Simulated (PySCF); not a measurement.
C4H8OSi, SMILES OCCC#C[SiH3].

Geometry: PBE-D3(BJ)/def2-SVP. This is a generated structure with no PubChem entry under its InChIKey; it may be hypothetical. One conformer was computed; it need not be the lowest.

Method: PySCF with PBE-D3(BJ)/def2-SVP.

Frequencies are harmonic and unscaled.

A small imaginary wavenumber (i) marks a very flat motion, where grid noise or a shallow saddle decides the sign.

| mode | ν (cm⁻¹) | IR (km/mol) | moving atoms (share of kinetic energy) |
|---|---|---|---|
| 1 | 14i | 0.5 | H 89 %, C 9 % |
| 2 | 75 | 0.4 | C 45 %, O 21 %, Si 19 %, H 15 % |
| 3 | 81 | 3.3 | H 33 %, C 31 %, O 28 % |
| 4 | 165 | 6.0 | C 68 %, H 25 % |
| 5 | 211 | 2.3 | C 74 %, H 18 % |
| 6 | 313 | 65.3 | H 73 %, C 11 %, O 9 % |
| 7 | 363 | 72.5 | O 41 %, H 28 %, C 17 %, Si 14 % |
| 8 | 381 | 2.0 | C 76 %, H 24 % |
| 9 | 462 | 8.6 | C 73 %, H 13 %, Si 11 % |
| 10 | 611 | 24.0 | C 59 %, Si 22 %, H 11 %, O 8 % |
| 11 | 657 | 46.5 | H 76 %, C 14 %, Si 10 % |
| 12 | 658 | 45.7 | H 75 %, C 15 %, Si 10 % |
| 13 | 761 | 2.5 | H 85 %, C 14 % |
| 14 | 898 | 359.0 | H 92 % |
| 15 | 908 | 38.3 | H 97 % |
| 16 | 909 | 37.7 | H 97 % |
| 17 | 982 | 4.9 | C 66 %, H 32 % |
| 18 | 1012 | 42.1 | C 52 %, H 46 % |
| 19 | 1058 | 0.1 | C 63 %, H 32 % |
| 20 | 1080 | 161.0 | C 42 %, O 37 %, H 21 % |
| 21 | 1125 | 0.2 | H 78 %, C 17 % |
| 22 | 1231 | 0.7 | H 65 %, C 34 % |
| 23 | 1255 | 19.2 | H 84 %, C 16 % |
| 24 | 1345 | 4.7 | H 76 %, C 19 % |
| 25 | 1356 | 57.9 | H 80 %, C 16 % |
| 26 | 1387 | 2.3 | H 90 %, C 9 % |
| 27 | 1440 | 0.7 | H 91 %, C 9 % |
| 28 | 2165 | 126.2 | H 96 % |
| 29 | 2169 | 94.6 | H 96 % |
| 30 | 2169 | 94.4 | H 96 % |
| 31 | 2218 | 76.3 | C 97 % |
| 32 | 2925 | 41.8 | H 94 % |
| 33 | 2948 | 21.8 | H 94 % |
| 34 | 3003 | 2.8 | H 91 %, C 9 % |
| 35 | 3036 | 20.4 | H 91 %, C 9 % |
| 36 | 3701 | 25.9 | H 94 % |
